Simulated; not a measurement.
# Nudged elastic band run: FGe2H3O

input.yaml

```yaml
crystal:
  periodic: [false, false, false]
  atoms:
    - { symbol: F, position_ang: [-2.363994, -0.510935, -0.509596] }
    - { symbol: Ge, position_ang: [-0.757475, 0.090894, -0.845919] }
    - { symbol: O, position_ang: [0.508821, -1.114826, -0.325517] }
    - { symbol: Ge, position_ang: [0.797177, 0.258274, 0.892463] }
    - { symbol: H, position_ang: [-0.753404, 0.431093, -2.34598] }
    - { symbol: H, position_ang: [0.443862, -0.1309, 2.338595] }
    - { symbol: H, position_ang: [2.186313, 0.9083, 0.750154] }
basis:
  gaussian: { orbitals: def2-SVP }
hamiltonian:
  xc: b3lyp
  dispersion: d4
neb:
  order_check: false
  images: 5
  f_tol: 0.05
  max_iterations: 60
  max_displacement: 0.5
  optimiser: fire
  final_atoms:
    - { symbol: F, position_ang: [-2.50442058, -0.4920047, -0.04761483] }
    - { symbol: Ge, position_ang: [-1.46160893, 0.69931712, -0.83789381] }
    - { symbol: O, position_ang: [0.14702701, -0.58546728, -0.82313628] }
    - { symbol: Ge, position_ang: [0.46856796, 0.4746566, 0.84068173] }
    - { symbol: H, position_ang: [0.80672314, -0.51515027, -1.52854294] }
    - { symbol: H, position_ang: [0.71668889, -0.69131483, 1.84027613] }
    - { symbol: H, position_ang: [1.88832252, 1.04186336, 0.51043] }
  initial_path:
    images:
      - { positions_ang: [[-2.363994, -0.510935, -0.509596], [-0.757475, 0.090894, -0.845919], [0.508821, -1.114826, -0.325517], [0.797177, 0.258274, 0.892463], [-0.753404, 0.431093, -2.34598], [0.443862, -0.1309, 2.338595], [2.186313, 0.9083, 0.750154]] }
      - { positions_ang: [[-2.38921361, -0.4749588, -0.48383928], [-0.82670557, 0.18982795, -0.85243278], [0.45062889, -1.00056508, -0.4197732], [0.80520297, 0.2627469, 0.8637466], [-0.54458931, 0.22752926, -2.10818176], [0.41957466, -0.23701216, 2.26973325], [2.14640197, 0.96433194, 0.68494716]] }
      - { positions_ang: [[-2.41443321, -0.43898261, -0.45808256], [-0.89593614, 0.28876189, -0.85894656], [0.39243678, -0.88630416, -0.5140294], [0.81322893, 0.2672198, 0.83503019], [-0.33577461, 0.02396551, -1.87038351], [0.39528731, -0.34312432, 2.20087151], [2.10649094, 1.02036388, 0.61974033]] }
      - { positions_ang: [[-2.43965282, -0.40300641, -0.43232584], [-0.96516671, 0.38769584, -0.86546034], [0.33424467, -0.77204324, -0.6082856], [0.8212549, 0.2716927, 0.80631379], [-0.12695992, -0.17959823, -1.63258527], [0.37099997, -0.44923649, 2.13200976], [2.06657991, 1.07639582, 0.55453349]] }
      - { positions_ang: [[-2.46124208, -0.43267251, -0.30408884], [-1.13064745, 0.4915696, -0.8562715], [0.27183878, -0.70985125, -0.67990249], [0.70369259, 0.33934734, 0.81776977], [0.18426777, -0.29144891, -1.59790449], [0.48622961, -0.52992927, 2.03476522], [2.00716078, 1.064885, 0.53983233]] }
      - { positions_ang: [[-2.48283133, -0.46233861, -0.17585183], [-1.29612819, 0.59544336, -0.84708266], [0.20943289, -0.64765927, -0.75151939], [0.58613027, 0.40700197, 0.82922575], [0.49549545, -0.40329959, -1.56322372], [0.60145925, -0.61062205, 1.93752068], [1.94774165, 1.05337418, 0.52513116]] }
      - { positions_ang: [[-2.50442058, -0.4920047, -0.04761483], [-1.46160893, 0.69931712, -0.83789381], [0.14702701, -0.58546728, -0.82313628], [0.46856796, 0.4746566, 0.84068173], [0.80672314, -0.51515027, -1.52854294], [0.71668889, -0.69131483, 1.84027613], [1.88832252, 1.04186336, 0.51043]] }
```

Run as:

```bash
$ dft run input.yaml --threads 2 --pin off --max-ram 3072MiB --backend cpu --events-out ev --progress --plain --runs-dir out
```

Output, in part (warnings, iteration lines, the closing report on the highest movable image, with atoms numbered from 0):

```
NEB end point (image 0): max|allowed force component| = 1.133e-2 eV/Å (the criterion of neb.relax_end_points is 1.000e-2)
NEB end point (image 6): max|allowed force component| = 1.474e-2 eV/Å (the criterion of neb.relax_end_points is 1.000e-2)
NEB iter   1: max|band force component| = 1.099e1 eV/Å  barrier→ = 3.9601 eV  barrier← = 4.7791 eV  Δτ_max = 0.1981 Å  (191 SCF iters)
NEB iter   2: max|band force component| = 3.199e0 eV/Å  barrier→ = 1.8982 eV  barrier← = 2.7172 eV  Δτ_max = 0.0523 Å  (160 SCF iters)
NEB iter   3: max|band force component| = 1.532e0 eV/Å  barrier→ = 1.7197 eV  barrier← = 2.5388 eV  Δτ_max = 0.0271 Å  (152 SCF iters)
NEB iter   4: max|band force component| = 1.030e0 eV/Å  barrier→ = 1.6706 eV  barrier← = 2.4897 eV  Δτ_max = 0.0473 Å  (142 SCF iters)
NEB iter   5: max|band force component| = 9.363e-1 eV/Å  barrier→ = 1.6191 eV  barrier← = 2.4381 eV  Δτ_max = 0.0565 Å  (147 SCF iters)
NEB iter   6: max|band force component| = 5.239e-1 eV/Å  barrier→ = 1.5952 eV  barrier← = 2.4143 eV  Δτ_max = 0.0079 Å  (150 SCF iters)
NEB iter   7: max|band force component| = 3.155e-1 eV/Å  barrier→ = 1.5851 eV  barrier← = 2.4042 eV  CI = image 3  Δτ_max = 0.0134 Å  (140 SCF iters)
NEB iter   8: max|band force component| = 4.729e-1 eV/Å  barrier→ = 1.5738 eV  barrier← = 2.3928 eV  CI = image 3  Δτ_max = 0.0161 Å  (143 SCF iters)
NEB iter   9: max|band force component| = 3.083e-1 eV/Å  barrier→ = 1.5668 eV  barrier← = 2.3858 eV  CI = image 3  Δτ_max = 0.0160 Å  (144 SCF iters)
NEB iter  10: max|band force component| = 4.912e-1 eV/Å  barrier→ = 1.5604 eV  barrier← = 2.3795 eV  CI = image 3  Δτ_max = 0.0200 Å  (141 SCF iters)
NEB iter  11: max|band force component| = 3.518e-1 eV/Å  barrier→ = 1.5500 eV  barrier← = 2.3690 eV  CI = image 3  Δτ_max = 0.0059 Å  (144 SCF iters)
NEB iter  12: max|band force component| = 2.221e-1 eV/Å  barrier→ = 1.5456 eV  barrier← = 2.3646 eV  CI = image 3  Δτ_max = 0.0100 Å  (141 SCF iters)
NEB iter  13: max|band force component| = 2.506e-1 eV/Å  barrier→ = 1.5411 eV  barrier← = 2.3601 eV  CI = image 3  Δτ_max = 0.0114 Å  (146 SCF iters)
NEB iter  14: max|band force component| = 1.636e-1 eV/Å  barrier→ = 1.5386 eV  barrier← = 2.3576 eV  CI = image 3  Δτ_max = 0.0032 Å  (145 SCF iters)
NEB iter  15: max|band force component| = 1.246e-1 eV/Å  barrier→ = 1.5369 eV  barrier← = 2.3559 eV  CI = image 3  Δτ_max = 0.0051 Å  (133 SCF iters)
NEB iter  16: max|band force component| = 1.449e-1 eV/Å  barrier→ = 1.5345 eV  barrier← = 2.3536 eV  CI = image 3  Δτ_max = 0.0069 Å  (139 SCF iters)
NEB iter  17: max|band force component| = 1.645e-1 eV/Å  barrier→ = 1.5319 eV  barrier← = 2.3510 eV  CI = image 3  Δτ_max = 0.0089 Å  (138 SCF iters)
NEB iter  18: max|band force component| = 1.324e-1 eV/Å  barrier→ = 1.5288 eV  barrier← = 2.3478 eV  CI = image 3  Δτ_max = 0.0108 Å  (140 SCF iters)
NEB iter  19: max|band force component| = 1.180e-1 eV/Å  barrier→ = 1.5249 eV  barrier← = 2.3440 eV  CI = image 3  Δτ_max = 0.0125 Å  (141 SCF iters)
NEB iter  20: max|band force component| = 1.144e-1 eV/Å  barrier→ = 1.5207 eV  barrier← = 2.3397 eV  CI = image 3  Δτ_max = 0.0156 Å  (148 SCF iters)
NEB iter  21: max|band force component| = 1.055e-1 eV/Å  barrier→ = 1.5164 eV  barrier← = 2.3354 eV  CI = image 3  Δτ_max = 0.0191 Å  (144 SCF iters)
NEB iter  22: max|band force component| = 1.083e-1 eV/Å  barrier→ = 1.5123 eV  barrier← = 2.3314 eV  CI = image 3  Δτ_max = 0.0225 Å  (144 SCF iters)
NEB iter  23: max|band force component| = 9.225e-2 eV/Å  barrier→ = 1.5080 eV  barrier← = 2.3270 eV  CI = image 3  Δτ_max = 0.0260 Å  (142 SCF iters)
NEB iter  24: max|band force component| = 9.792e-2 eV/Å  barrier→ = 1.5043 eV  barrier← = 2.3233 eV  CI = image 3  Δτ_max = 0.0292 Å  (141 SCF iters)
NEB iter  25: max|band force component| = 3.114e-1 eV/Å  barrier→ = 1.5021 eV  barrier← = 2.3212 eV  CI = image 3  Δτ_max = 0.0339 Å  (140 SCF iters)
NEB iter  26: max|band force component| = 1.377e0 eV/Å  barrier→ = 1.5010 eV  barrier← = 2.3201 eV  CI = image 3  Δτ_max = 0.0163 Å  (140 SCF iters)
NEB iter  27: max|band force component| = 3.277e-1 eV/Å  barrier→ = 1.5009 eV  barrier← = 2.3200 eV  CI = image 3  Δτ_max = 0.0009 Å  (117 SCF iters)
NEB iter  28: max|band force component| = 2.374e-1 eV/Å  barrier→ = 1.5009 eV  barrier← = 2.3199 eV  CI = image 3  Δτ_max = 0.0016 Å  (103 SCF iters)
NEB iter  29: max|band force component| = 7.921e-2 eV/Å  barrier→ = 1.5009 eV  barrier← = 2.3199 eV  CI = image 3  Δτ_max = 0.0018 Å  (109 SCF iters)
NEB iter  30: max|band force component| = 9.954e-2 eV/Å  barrier→ = 1.5008 eV  barrier← = 2.3199 eV  CI = image 3  Δτ_max = 0.0001 Å  (108 SCF iters)
NEB iter  31: max|band force component| = 9.261e-2 eV/Å  barrier→ = 1.5008 eV  barrier← = 2.3199 eV  CI = image 3  Δτ_max = 0.0001 Å  (94 SCF iters)
NEB iter  32: max|band force component| = 7.930e-2 eV/Å  barrier→ = 1.5008 eV  barrier← = 2.3199 eV  CI = image 3  Δτ_max = 0.0002 Å  (96 SCF iters)
NEB iter  33: max|band force component| = 6.074e-2 eV/Å  barrier→ = 1.5008 eV  barrier← = 2.3199 eV  CI = image 3  Δτ_max = 0.0003 Å  (98 SCF iters)
NEB iter  34: max|band force component| = 4.947e-2 eV/Å  barrier→ = 1.5008 eV  barrier← = 2.3199 eV  CI = image 3  Δτ_max = 0.0000 Å  (243 SCF iters)
Total energy: -117832.80771582 eV, -4330.2758136108 hartree
Atom 0 at    -2.480857    -0.313331    -0.268016 Å, force     0.011551    -0.001236     0.011953 eV/Å
Atom 1 at    -1.082122     0.588121    -0.850080 Å, force     0.017364    -0.005461     0.004227 eV/Å
Atom 2 at     0.682790    -0.902982    -0.644047 Å, force    -0.021378     0.005885     0.008956 eV/Å
Atom 3 at     0.777349     0.205969     0.727725 Å, force    -0.005889     0.008019     0.003982 eV/Å
Atom 4 at    -0.180541    -0.350517    -1.812138 Å, force     0.012482     0.002419    -0.010697 eV/Å
Atom 5 at     0.341464    -0.426572     2.052300 Å, force    -0.006672    -0.009153    -0.005850 eV/Å
Atom 6 at     2.003218     1.131212     0.748456 Å, force    -0.007457    -0.000474    -0.012572 eV/Å
Dipole moment:     0.246635     0.537156     0.145451 e Å
```

The forces met the threshold. Neighbouring images differ by up to 1.4 eV, so the band resolves the path poorly. Another band between the same ends (5 images) ends at a top of the same energy, where a vibrational analysis finds 1 clearly imaginary mode. The orbitals stay closed-shell, which can raise the energy where a bond breaks towards radicals; this wasn't checked here.

Final band (atoms are numbered from 1 in the order of the input):

```json
{"image": "0", "path coordinate (Å)": "0.00", "energy (eV)": "0.00", "Ge2–H5 (Å)": "1.54", "O3–H5 (Å)": "2.84"}
{"image": "1", "path coordinate (Å)": "0.54", "energy (eV)": "0.22", "Ge2–H5 (Å)": "1.52", "O3–H5 (Å)": "2.52"}
{"image": "2", "path coordinate (Å)": "1.07", "energy (eV)": "0.93", "Ge2–H5 (Å)": "1.53", "O3–H5 (Å)": "2.08"}
{"image": "3", "path coordinate (Å)": "1.60", "energy (eV)": "1.50", "Ge2–H5 (Å)": "1.62", "O3–H5 (Å)": "1.55"}
{"image": "4", "path coordinate (Å)": "2.13", "energy (eV)": "0.10", "Ge2–H5 (Å)": "2.00", "O3–H5 (Å)": "1.01"}
{"image": "5", "path coordinate (Å)": "2.66", "energy (eV)": "-0.51", "Ge2–H5 (Å)": "2.36", "O3–H5 (Å)": "0.96"}
{"image": "6", "path coordinate (Å)": "3.20", "energy (eV)": "-0.82", "Ge2–H5 (Å)": "2.66", "O3–H5 (Å)": "0.97"}
```

Time of the run: 9.1 min on 2 threads of Arm Neoverse V1, on a shared host, peak memory 0.29 GiB.
